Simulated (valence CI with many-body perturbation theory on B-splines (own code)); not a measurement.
The numbers below are computed, except where a source is named.
**Pa26+: what each term of the Hamiltonian does**

Method: configuration interaction combined with many-body perturbation theory (CI+MBPT): five valence electrons over a frozen Dirac-Fock core [Kr] 4d10 4f14, a basis of 9 s, 9 p, 8 d, 6 f, 3 g, 1 h functions for each j, with the one-electron correlation potential Σ1, the two-electron term Σ2, the three-electron term Σ3, Breit, model QED; selected CI, second order for the rest (own B-spline code, finite nucleus).

No measured spectrum was set against this ion. As an estimate, large intervals hold to a few tenths of a per cent, small ones and those within an open d or f shell to about a per cent. The list stops below the first excitations out of the core.

Each rung adds one term. CI alone is the Dirac-Coulomb CI over the frozen core; QED comes last and gives the full result, which names the levels. Energies are above (5s^2 5p1/2^2 5p3/2) J=3/2 on the same rung, in eV.

Levels are named by their leading jj configuration (3d3/2^4 stands for four electrons in 3d with j = 3/2), which in mixed levels can hold well under half, so a name can repeat and another be missing.

| Level | CI alone | + Σ1 | + Σ2 | + Σ3 | + Breit | Full |
| --- | --- | --- | --- | --- | --- | --- |
| (5s^2 5p1/2 5p3/2^2) J=3/2 | 58.82 | 59.45 | 59.99 | 60.02 | 59.35 | 59.39 |
| (5s^2 5p1/2 5p3/2^2) J=5/2 | 62.16 | 62.80 | 63.23 | 63.25 | 62.56 | 62.60 |
| (5s^2 5p1/2 5p3/2^2) J=1/2 | 66.40 | 67.04 | 67.33 | 67.33 | 66.66 | 66.70 |
| (5s^2 5p1/2^2 5d3/2) J=3/2 | 100.14 | 100.53 | 100.72 | 100.72 | 100.54 | 100.39 |
| (5s^2 5p1/2^2 5d5/2) J=5/2 | 114.05 | 114.60 | 114.75 | 114.77 | 114.41 | 114.23 |
| (5s 5p1/2^2 5p3/2^2) J=5/2 | 124.75 | 125.43 | 125.77 | 125.79 | 125.52 | 124.99 |
| (5s^2 5p3/2^3) J=3/2 | 125.87 | 127.15 | 127.98 | 128.00 | 126.66 | 126.73 |
| (5s 5p1/2^2 5p3/2^2) J=1/2 | 132.42 | 133.15 | 133.36 | 133.37 | 133.12 | 132.53 |
| (5s 5p1/2^2 5p3/2^2) J=3/2 | 133.82 | 134.55 | 134.35 | 134.36 | 134.09 | 133.51 |

How does the ionisation energy move along the ladder, and which term matters most?

CI alone 768.58, + Σ1 770.75, + Σ2 771.51, + Σ3 771.34, + Breit 770.76, + QED 770.69 eV. The largest step is Σ1, 2.17 eV. NIST lists 790 ± 40 eV (theoretical).

Cost: the calculation behind this took 2.2 min of wall time on one thread of Arm Neoverse V1. The host was shared with other jobs, which can slow a run.
